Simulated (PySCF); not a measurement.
Isomers of C6H9FO, mass 116.064 u with the commonest isotopes. Method used: PBE0/def2-SVPD in PySCF (dipole) on a GFN2-xTB geometry, gas phase. One conformer each, none proved a minimum here; rigid rotors.

Question: Order these by rotational constant B, largest first.
A. `C[C@@H]1C=C(F)[C@@H](C)O1`
B. `[CH:1]#[C:2][CH2:3][C@@H:4]([CH2:5][F:6])[O:7][CH3:8]` with C2–C3–C4–C5 67°, C3–C4–C5–F6 -156°, C3–C4–O7–C8 168°
C. `[CH2:1]=[CH:2][C@:3]1([F:4])[CH2:5][CH2:6][CH2:7][O:8]1` with C1–C2–C3–F4 15°, C2–C3–C5–C6 -129°, C3–C5–C6–C7 -16°, C5–C6–C7–O8 33°, C6–C7–O8–C3 -39°
D. `[CH3:1]/[CH:2]=[C:3](\[CH2:4][CH3:5])[C:6](=[O:7])[F:8]` with C2–C3–C4–C5 86°, C2–C3–C6–O7 179°
E. `[CH3:1][CH2:2][C:3]1([C:4](=[O:5])[F:6])[CH2:7][CH2:8]1` with C1–C2–C3–C4 70°, C2–C3–C4–O5 4°
F. `[O:1]=[C:2]([F:3])[CH:4]1[CH2:5][CH2:6][CH2:7][CH2:8]1` with O1–C2–C4–C5 106°, C2–C4–C5–C6 -98°, C4–C5–C6–C7 -39°, C5–C6–C7–C8 42°, C6–C7–C8–C4 -28°

Answer: E (2020 MHz), A (1751 MHz), D (1696 MHz), C (1545 MHz), F (1506 MHz), B (1285 MHz).

Question: Order these by rotational constant C, smallest first.
A. `[O:1]=[C:2]([F:3])[CH:4]1[CH2:5][CH2:6][CH2:7][CH2:8]1` with O1–C2–C4–C5 106°, C2–C4–C5–C6 -98°, C4–C5–C6–C7 -39°, C5–C6–C7–C8 42°, C6–C7–C8–C4 -28°
B. `[CH2:1]=[CH:2][C@:3]1([F:4])[CH2:5][CH2:6][CH2:7][O:8]1` with C1–C2–C3–F4 15°, C2–C3–C5–C6 -129°, C3–C5–C6–C7 -16°, C5–C6–C7–O8 33°, C6–C7–O8–C3 -39°
C. `[CH3:1]/[CH:2]=[C:3](\[CH2:4][CH3:5])[C:6](=[O:7])[F:8]` with C2–C3–C4–C5 86°, C2–C3–C6–O7 179°
D. `[CH3:1][CH2:2][C:3]1([C:4](=[O:5])[F:6])[CH2:7][CH2:8]1` with C1–C2–C3–C4 70°, C2–C3–C4–O5 4°
E. `[CH:1]#[C:2][CH2:3][C@@H:4]([CH2:5][F:6])[O:7][CH3:8]` with C2–C3–C4–C5 67°, C3–C4–C5–F6 -156°, C3–C4–O7–C8 168°
F. `C[C@@H]1C=C([C@H](O1)C)F`
G. `[F:1][CH2:2][C@@H:3]1[CH2:4][CH2:5][CH:6]=[CH:7][O:8]1` with F1–C2–C3–C4 -62°, C2–C3–C4–C5 -66°, C3–C4–C5–C6 -44°, C4–C5–C6–C7 17°, C6–C7–O8–C3 10°

Answer: E (983.4 MHz), C (1097 MHz), F (1258 MHz), A (1321 MHz), D (1356 MHz), G (1389 MHz), B (1493 MHz).

Question: Order these by out-of-plane moment Σ m c² = (Ia + Ib − Ic)/2, largest first.
A. `[CH3:1][CH2:2][C:3]1([C:4](=[O:5])[F:6])[CH2:7][CH2:8]1` with C1–C2–C3–C4 70°, C2–C3–C4–O5 4°
B. `C[C@@H]1C=C(F)[C@@H](C)O1`
C. `[CH3:1]/[CH:2]=[C:3](\[CH2:4][CH3:5])[C:6](=[O:7])[F:8]` with C2–C3–C4–C5 86°, C2–C3–C6–O7 179°
D. `[CH2:1]=[CH:2][C@:3]1([F:4])[CH2:5][CH2:6][CH2:7][O:8]1` with C1–C2–C3–F4 15°, C2–C3–C5–C6 -129°, C3–C5–C6–C7 -16°, C5–C6–C7–O8 33°, C6–C7–O8–C3 -39°
E. `[O:1]=[C:2]([F:3])[CH:4]1[CH2:5][CH2:6][CH2:7][CH2:8]1` with O1–C2–C4–C5 106°, C2–C4–C5–C6 -98°, C4–C5–C6–C7 -39°, C5–C6–C7–C8 42°, C6–C7–C8–C4 -28°

Answer: D (55.98 u·Å²), E (42.15 u·Å²), A (35.96 u·Å²), B (21.44 u·Å²), C (20.84 u·Å²).

```tsv
SMILES	point group	Ia (u·Å²)	Ib (u·Å²)	Ic (u·Å²)	κ	μa (D)	μb (D)	μc (D)
C[C@@H]1C=C(F)[C@@H](C)O1	C1	156.02	288.64	401.79	-0.50	0.62	0.38	0.39
C/C=C(\CC)C(=O)F	C1	204.38	298.03	460.73	-0.13	4.14	1.03	0.08
CCC1(C(=O)F)CC1	C1	194.28	250.20	372.57	0.07	1.85	2.99	0.08
O=C(F)C1CCCC1	C1	131.20	335.58	382.48	-0.85	2.80	1.00	1.40
FC[C@@H]1CCC=CO1	C1	145.74	303.02	363.97	-0.73	1.03	0.45	0.21
C#CC[C@@H](CF)OC	C1	161.96	393.25	513.93	-0.72	0.31	0.48	0.20
C=C[C@]1(F)CCCO1	C1	123.20	327.17	338.41	-0.96	1.32	2.07	0.16
```

Timing: 7 timed runs behind this (TDDFT PBE0/def2-SVPD; inputs of 17 atoms) took 41 s to 2.8 min of wall time each (median 51 s), on one thread of various Arm Neoverse and Intel Xeon processors (where recorded). Some hosts were shared, so the times are rough.
